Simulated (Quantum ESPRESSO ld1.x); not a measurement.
The numbers below are computed, except where a source is named.
Q: The aim is the protactinium ion Pa2+ in [Rn] 5f2 6d1. This ld1.x (Quantum ESPRESSO 7.5) run was made with `OMP_NUM_THREADS=1 ld1.x < ld1.in > ld1.out`. Can the result be used? Name any fault.

```
 &input
    zed=91.0,
    iswitch=1,
    rel=2,
    dft='BLYP',
    config='[Rn] 5f2 6d1',
    lsmall=.true.,
    relativistic=1,
    prefix='ld1',
    max_out_wfc=37,
    file_charge='ld1.rho',
 /
```

Output (excerpt):

```
     Program LD1 v.7.5 starts

 %%%%%%%%%%%%%%%%%%%%%%%%%%%%%%%%%%%%%%%%%%%%%%%%%%%%%%%%%%%%%%%%%%%%%%%%%%%%%%
     Error in routine ld1_readin (5010):
     reading input namelist
 %%%%%%%%%%%%%%%%%%%%%%%%%%%%%%%%%%%%%%%%%%%%%%%%%%%%%%%%%%%%%%%%%%%%%%%%%%%%%%

     stopping ...
```

A: No (refused). The line at issue: relativistic=1. The program stops in ld1_readin with "reading input namelist": the namelist holds a keyword that &input does not know. The sound input gives -27302.66 hartree.
